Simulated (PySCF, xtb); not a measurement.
In(H)2(Me)(OH2) (CH7InO), SMILES O.[CH3][InH2] (of its parts, which are bonded in the computed structure), neutral, multiplicity 1.

GFN2-xTB run with xtb at its own geometry gives an orbital gap of 5.22 eV and a dipole moment of 3.06 D.

Geometry optimised at PBE-D3(BJ)/def2-SVP. The def2 effective core potentials stand for the cores of In; spin–orbit coupling is left out.

### Question
What does ωB97X/def2-TZVPD (PySCF) give? (An estimate is asked for; the answer gives what the named calculation found.)

### Answer
gap 10.11 eV (levels -9.40 and 0.72 eV), dipole 2.84 D.
